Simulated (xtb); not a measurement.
C2H6F2Si, SMILES C[Si](F)(F)C. All values are semi-empirical tight-binding results from xtb (GFN2-xTB unless named), good for trends rather than for accurate numbers. The structure is a stationary point at GFN2-xTB.

Computed properties:
| Item | Result |
|---|---|
| point group as xtb finds it | C2v |
| orbital gap | 7.21 eV |
| dipole moment | 2.96 D |
| zero-point energy | 49.4 kcal/mol |
| G − E(el) at 298.15 K (modified RRHO) | 29.7 kcal/mol |
| static polarisability (D4 model) | 62.1 bohr³ |
| solvation energy, GFN2-xTB/ALPB(water) | -1.4 kcal/mol |
| solvation energy, GFN2-xTB/ALPB(ch2cl2) | -3.0 kcal/mol |
